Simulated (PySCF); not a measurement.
Compound: C₅H₈O₂Si.
Numbering: `[OH:1][Si@@:2]1([CH:3]2[CH2:4][CH2:5]2)[CH:6]=[CH:7][O:8]1`

Cartesian coordinates in Å at the GFN2-xTB level; atoms count from 1:
```
atom  x, y, z in Å
O1    -0.3028   -0.1177   -1.9111
Si2    0.5639   -0.0731   -0.5400
C3    -0.6162    0.3092    0.8542
C4    -1.9141    1.0097    0.5577
C5    -1.9223   -0.4327    0.9257
C6     2.0747   -1.1820   -0.2708
C7     2.7929   -0.0715   -0.4213
O8     1.9228    0.9652   -0.6842
H9     0.1323   -0.0672   -2.7601
H10   -0.1603    0.5449    1.8073
H11   -2.2755    1.7293    1.2767
H12   -2.1217    1.2700   -0.4675
H13   -2.1359   -1.1507    0.1506
H14   -2.2913   -0.7160    1.9001
H15    2.4040   -2.1735   -0.0367
H16    3.8419    0.1650   -0.3921
```

NICS is the negative of the GIAO shielding at a point without a nucleus: at the ring centre (0) and 1 Å above and below it (1); zz is the component along the ring normal. Level: GIAO PBE0/pcSseg-1 (PySCF, non-relativistic, gas phase) on the GFN2-xTB geometry, one conformer.

Rings: 1. Si2–C6–C7–O8; 2. C3–C4–C5.

| set | NICS(0) | NICS(1), two faces | NICS(1)zz, two faces |
| --- | --- | --- | --- |
| P | -2.1 | -0.3 / -0.7 | 4.7 / 5.7 |
| Q | -45.4 | -9.3 / -8.2 | -26.3 / -24.4 |

Question: Which set (ppm) belongs to which ring?

Answer: P = 1, Q = 2.
- 1 (4-membered ring with O and Si; formal bonds 1 double, 3 single): mean NICS(1)zz 5.2 ppm, deshielded. Si2 has four or more neighbours, and the NICS criterion for π rings isn't applied.
- 2 (3-membered carbocycle; formal bonds all single): mean NICS(1)zz -25.4 ppm, shielded. C3, C4, C5 have four or more neighbours; no verdict on aromaticity is drawn.

Question: How do the rings differ in shape?

Answer: 
```
ring            bond lengths (Å)  rms pucker (Å)  HOMA  nearest outside atom to a NICS(1) probe (Å)
   1  1.893, 1.331, 1.379, 1.716            0.01     –                                hydrogen 2.19
   2         1.504, 1.489, 1.504            0.00     –                                hydrogen 1.41
```

Timing: the PBE0/pcSseg-1 NMR shielding run behind this (16 atoms in its input) took 52 s (wall time) on one thread of Arm Neoverse N1, with a peak memory of 0.83 GiB. The host was shared, so the time is rough.
